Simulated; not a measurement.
Problem. Coulomb parameter of the 5f shell of neutral plutonium in the model configuration [Rn] 5f4 6d2 7s2, as a second difference U = [E(n + 0.25) + E(n - 0.25) - 2 E(n)] / (0.25)^2 with all orbitals relaxed. "Bare": the charge of the atom changes with n. "Screened": the 6d shell takes up the change at fixed total charge, which measures U(5f,5f) + U(6d,6d) - 2 U(5f,6d). Method: scalar-relativistic Kohn-Sham, r2SCAN, spin-unpolarised, spherical densities, finite nucleus; meta-GGA in the generalised Kohn-Sham scheme; Fermi nuclear charge, rms radius 5.8948 fm; computed with a radial shooting solver on a logarithmic mesh with Libxc functionals. Estimate both.

Solution. U(bare) = 10.471 eV, U(screened by 6d) = 2.641 eV, against the Slater integral F0(5f,5f) = 19.516 eV with frozen orbitals. The step up makes a negative ion, whose loosely bound charge lowers the bare value.

Cost: 5 timed runs behind this took 0.11 to 0.12 s of wall time each (median 0.11 s), on one thread (processor not recorded).
